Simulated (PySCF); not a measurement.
## No⁹⁷⁺: fine-structure interval

No⁹⁷⁺ [He] 2s2 2p1 [2p1/2^1, M_J = 1/2] → No⁹⁷⁺ [He] 2s2 2p1 [2p3/2^1, M_J = 3/2], as a difference of total energies. Computed with PySCF 2.14 in an even-tempered Gaussian basis (16 s from 110 bohr⁻², ratio 2.4; 14 p from 140 bohr⁻², ratio 2.4; 5 d from 450 bohr⁻², ratio 2.6; 4 f from 670 bohr⁻², ratio 2.6), with the two-component X2C-1e Hamiltonian. Correlated levels: nothing frozen; the 26 highest virtual spinors dropped. "Screened" scales the spin-orbit matrix elements by Boettger's factors to mimic the two-electron term; Breit and QED terms are absent.

```csv
method,fine-structure interval (cm⁻¹)
GHF (screened spin-orbit),55764000
GMP2 (screened spin-orbit),55734000
GHF (bare spin-orbit),57235000
```
